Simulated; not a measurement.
The numbers below are computed, except where a source is named.
The uranium ion U74+, configuration [Ar].

Code: a radial shooting solver on a logarithmic mesh with Libxc functionals. Model: scalar-relativistic Kohn-Sham, LDA (Slater exchange, VWN5 correlation), spin-polarised, spherical densities, finite nucleus; Fermi nuclear charge, rms radius 5.8571 fm.

Energy parts (eV):
part                       energy
total                  -578624.65
kinetic                 706716.27
electron-nucleus      -1332456.96
Hartree                  53153.31
exchange-correlation     -6037.27

Orbitals (lengths in bohr, moments of r in powers of bohr; r(90%) holds 90 % of the orbital's charge):
orbital,occ.,eigenvalue (eV),<r>,r(90%)
1s,2,-122247.6,0.01366,0.0253
2s,2,-27910.83,0.05695,0.0888
2p,6,-24287.39,0.05289,0.0863
3s,2,-10957.16,0.1399,0.204
3p,6,-9918.333,0.1413,0.210
3d,0,-9183.898,0.1261,0.192
4s,0,-5736.852,0.2643,0.373

The highest occupied level is 3p at -9918.3 eV. The density falls to 0.001 e/bohr^3 at r = 0.46 bohr. Summed over all electrons, <r^2> = 0.2122 bohr^2, which gives a Langevin (diamagnetic) susceptibility term of -0.168 x 10^-6 cm^3/mol. The electron density at the nucleus is 6.707e+06 e/bohr^3 (large components only).

Run time: the run behind this needed 0.13 s of wall time on one thread (processor not recorded).
